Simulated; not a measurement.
Start from `BOC(C)C` and change one atom or group to get `CCC`.

PBE0-D4/def2-TZVP geometries, multiplicity 1. Each molecule was computed in one conformer, which needn't be the lowest.

```
                                          property  `BOC(C)C`
size of the dipole moment (ωB97M-V/def2-TZVPP) / D       1.83
    size of the dipole moment (PBE/def2-TZVPP) / D       1.88
               HOMO energy (B3LYP/def2-TZVPP) / eV      -8.28
                 HOMO energy (PBE/def2-TZVPP) / eV      -7.00
             LUMO energy (ωB97M-V/def2-TZVPP) / eV       1.54
  size of the dipole moment (B3LYP/def2-TZVPP) / D       1.83
```

Q: Give the same properties after the change, and the shifts. (Best estimate.)

A: the program gave:
| property | `CCC` | shift |
| --- | --- | --- |
| size of the dipole moment (ωB97M-V/def2-TZVPP) / D | 0.09 | -1.74 |
| size of the dipole moment (PBE/def2-TZVPP) / D | 0.09 | -1.79 |
| HOMO energy (B3LYP/def2-TZVPP) / eV | -8.95 | -0.67 |
| HOMO energy (PBE/def2-TZVPP) / eV | -7.70 | -0.70 |
| LUMO energy (ωB97M-V/def2-TZVPP) / eV | 2.72 | 1.18 |
| size of the dipole moment (B3LYP/def2-TZVPP) / D | 0.09 | -1.74 |

With PBE0 the HOMO falls by 0.64 eV and the LUMO rises by 1.59 eV, so the gap widens by about 2.23 eV. PBE moves the HOMO by -0.70 eV and ωB97M-V by -0.61 eV. The zero-point energy changes by -43.9 kJ/mol with -9 modes. Dipoles are sizes alone; their direction can turn.

B3LYP here is the variant with VWN-RPA as its local correlation; programs differ in this.

Positive LUMOs are unbound, so they and the gaps depend on the basis.

Wall times of runs on species here (11 to 14 atoms): PBE0-D4/def2-TZVPP single point (2 runs), 2.3 to 2.9 s each; B97M-V/def2-TZVPP single point (2 runs), 8.5 to 9 s each; wB97M-V/def2-TZVPP single point (2 runs), 11 s each; PBE0-D4/def2-TZVP relaxation (2 runs), 12 to 18 s each; PBE0-D4/def2-TZVP vibrational analysis (2 runs), 1.7 to 2.8 min each. They ran on 2 to 4 threads (processor not recorded). The program was a development build.
